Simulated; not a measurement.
Results of a calculation; reference values are marked as such.
Species: Au2+. Configuration: [Kr] 4d10 4f14 5s2 5p5 5d9 6p1 (not the ground configuration). Level of theory: scalar-relativistic Kohn-Sham, TASK exchange with Perdew-Wang LDA correlation, spin-unpolarised, spherical densities, finite nucleus; meta-GGA in the generalised Kohn-Sham scheme; Fermi nuclear charge, rms radius 5.4371 fm (a radial shooting solver on a logarithmic mesh with Libxc functionals).

Unscreened Slater integrals over Kohn-Sham orbitals (eV).

F0(6p,6p): 8.1988
F2(6p,6p): 4.4064
F0(6p,5d): 10.097
F2(6p,5d): 3.2787
G1(6p,5d): 1.3782
G3(6p,5d): 1.1534
F0(6p,5p): 10.436
F2(6p,5p): 2.4740
G0(6p,5p): 0.45705
G2(6p,5p): 0.61411
F0(6p,4f): 10.979
F2(6p,4f): 1.1650
G2(6p,4f): 0.27981
G4(6p,4f): 0.26115
F0(5d,5d): 17.365
F2(5d,5d): 9.0515
F4(5d,5d): 6.0223
F0(5d,5p): 19.569
F2(5d,5p): 9.7881
G1(5d,5p): 11.889
G3(5d,5p): 7.3707
F0(5d,4f): 22.423
F2(5d,4f): 5.3663
F4(5d,4f): 2.5200
G1(5d,4f): 1.7316
G3(5d,4f): 1.6578
G5(5d,4f): 1.3340
F0(5p,5p): 23.049
F2(5p,5p): 12.398
F0(5p,4f): 28.439
F2(5p,4f): 8.8256
G2(5p,4f): 3.3079
G4(5p,4f): 2.8165
F0(4f,4f): 50.062
F2(4f,4f): 24.907
F4(4f,4f): 15.872
F6(4f,4f): 11.491

Derived for the open shells (J is the average intra-shell exchange parameter used in DFT+U). 5p: J = F2/5 = 2.480 eV. 5d: Racah B = F2/49 - 5 F4/441 = 0.1164 eV, C = 35 F4/441 = 0.4780 eV, C/B = 4.10, F4/F2 = 0.665, J = (F2 + F4)/14 = 1.077 eV. 6p: J = F2/5 = 0.8813 eV.

Time and hardware: the run behind this needed 0.11 s on one thread (processor not recorded).
